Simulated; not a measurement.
# Nudged elastic band run: B9N10

Input file:

```yaml
crystal:
  lattice:
    - [7.53, 0.0, 0.0]
    - [-3.765, 6.521171, 0.0]
    - [0.0, 0.0, 11.0]
  atoms:
    - { symbol: B, position: [-0.00020292, -0.0072066, 0.0891462] }
    - { symbol: "N", position: [0.22186743, 0.10555296, 0.08275807] }
    - { symbol: B, position: [-0.00077514, 0.32820232, 0.08896399] }
    - { symbol: "N", position: [0.22174437, 0.43909186, 0.09119926] }
    - { symbol: B, position: [-0.00145052, 0.66143529, 0.08541508] }
    - { symbol: "N", position: [0.22108027, 0.77228908, 0.08061003] }
    - { symbol: B, position: [0.33242544, -0.0050069, 0.08138063] }
    - { symbol: "N", position: [0.5551298, 0.10631983, 0.08060918] }
    - { symbol: B, position: [0.33463173, 0.32761862, 0.08912829] }
    - { symbol: "N", position: [0.55400167, 0.43533868, 0.09219821] }
    - { symbol: B, position: [0.32469271, 0.65837198, 0.09143851] }
    - { symbol: "N", position: [0.55124435, 0.77613518, 0.1067644] }
    - { symbol: B, position: [0.66904246, 0.00269784, 0.09141569] }
    - { symbol: "N", position: [0.88832319, 0.10567667, 0.0911716] }
    - { symbol: B, position: [0.6659913, 0.32886154, 0.08539903] }
    - { symbol: "N", position: [0.888719, 0.43870286, 0.08733881] }
    - { symbol: B, position: [0.67054907, 0.65683755, 0.12241819] }
    - { symbol: "N", position: [0.89207323, 0.77343555, 0.09225972] }
    - { symbol: "N", position: [0.60127156, 0.72591629, 0.23311252], spin: 0.49 }
magnetization:
  spin_polarized: true
basis:
  ecutwfc: 420.0
kpoints:
  mp_grid: { grid: [2, 2, 1] }
hamiltonian:
  xc: pbe
  dispersion: d3bj
scf:
  occupations: { method: gaussian, width: 0.02 }
  lower_state_search: "off"
neb:
  images: 3
  f_tol: 0.03
  initial_path: idpp
  max_iterations: 80
  optimiser: fire
  final_atoms:
    - { symbol: B, position: [0.00237579, 0.00269784, 0.09141569] }
    - { symbol: "N", position: [0.22165652, 0.10567667, 0.0911716] }
    - { symbol: B, position: [-0.00067537, 0.32886154, 0.08539903] }
    - { symbol: "N", position: [0.22205233, 0.43870286, 0.08733881] }
    - { symbol: B, position: [0.0038824, 0.65683755, 0.12241819] }
    - { symbol: "N", position: [0.22540656, 0.77343555, 0.09225972] }
    - { symbol: B, position: [0.33313041, -0.0072066, 0.0891462] }
    - { symbol: "N", position: [0.55520076, 0.10555296, 0.08275807] }
    - { symbol: B, position: [0.33255819, 0.32820232, 0.08896399] }
    - { symbol: "N", position: [0.5550777, 0.43909186, 0.09119926] }
    - { symbol: B, position: [0.33188281, 0.66143529, 0.08541508] }
    - { symbol: "N", position: [0.5544136, 0.77228908, 0.08061003] }
    - { symbol: B, position: [0.66575877, -0.0050069, 0.08138063] }
    - { symbol: "N", position: [0.88846313, 0.10631983, 0.08060918] }
    - { symbol: B, position: [0.66796506, 0.32761862, 0.08912829] }
    - { symbol: "N", position: [0.887335, 0.43533868, 0.09219821] }
    - { symbol: B, position: [0.65802604, 0.65837198, 0.09143851] }
    - { symbol: "N", position: [0.88457768, 0.77613518, 0.1067644] }
    - { symbol: "N", position: [0.93460489, 0.72591629, 0.23311252] }
  order_check: true
```

Command:

```bash
$ dft run input.yaml --threads 2 --pin off --max-ram 5120MiB --backend cpu --events-out ev --progress --plain --runs-dir out
```

Output, in part (warnings, iteration lines):

```
NEB end point (image 0): max|allowed force component| = 1.109e-2 eV/Å (the criterion of neb.relax_end_points is 1.000e-2)
NEB end point (image 4): max|allowed force component| = 1.109e-2 eV/Å (the criterion of neb.relax_end_points is 1.000e-2)
NEB iter   1: max|band force component| = 2.662e0 eV/Å  barrier→ = 1.8669 eV  barrier← = 1.8669 eV  Δτ_max = 0.0392 Å  (83 SCF iters)
NEB iter   2: max|band force component| = 2.279e0 eV/Å  barrier→ = 1.5689 eV  barrier← = 1.5689 eV  Δτ_max = 0.0706 Å  (37 SCF iters)
NEB iter   3: max|band force component| = 2.206e0 eV/Å  barrier→ = 1.3066 eV  barrier← = 1.3066 eV  Δτ_max = 0.0986 Å  (37 SCF iters)
NEB iter   4: max|band force component| = 2.870e0 eV/Å  barrier→ = 1.1902 eV  barrier← = 1.1902 eV  Δτ_max = 0.0422 Å  (39 SCF iters)
NEB iter   5: max|band force component| = 2.537e0 eV/Å  barrier→ = 1.1544 eV  barrier← = 1.1544 eV  Δτ_max = 0.0807 Å  (33 SCF iters)
NEB iter   6: max|band force component| = 1.303e0 eV/Å  barrier→ = 1.1428 eV  barrier← = 1.1428 eV  Δτ_max = 0.0228 Å  (33 SCF iters)
NEB iter   7: max|band force component| = 9.908e-1 eV/Å  barrier→ = 1.1254 eV  barrier← = 1.1254 eV  Δτ_max = 0.0416 Å  (31 SCF iters)
NEB iter   8: max|band force component| = 6.465e-1 eV/Å  barrier→ = 1.1131 eV  barrier← = 1.1131 eV  Δτ_max = 0.0496 Å  (32 SCF iters)
[... lines left out ...]
Error: NEB band did not converge after 80 iterations: max|band force component| = 6.84e-2 eV/Å (threshold 3.0e-2); raise `neb.max_iterations` in a new run, which can start from the last band evaluated (`neb.initial_path`, with `crystal.atoms` and `neb.final_atoms` set to its first and last images), …
```

It did not converge within its limit. The band didn't meet its force threshold, so its energies are provisional: the largest band force was still 0.07 eV/Å, and over the last iterations the top stayed at 1.33 eV. Limits of this set-up: slab without dipole correction, a typed lattice constant that wasn't relaxed here.

Final band (atoms are numbered from 1 in the order of the input):

```tsv
image	path coordinate (Å)	energy (eV)	N12–N19 (Å)	B17–N19 (Å)	B5–N19 (Å)
0	0.00	0.00	1.54	1.52	3.64
1	0.76	1.33	2.11	1.48	3.07
2	1.66	0.03	2.59	1.52	2.36
3	2.56	0.31	2.81	1.76	1.59
4	3.45	0.00	3.48	2.44	1.52
```

Time of the run: 40 min on 2 threads of Arm Neoverse V2 (shared host), peak memory 1.7 GiB.
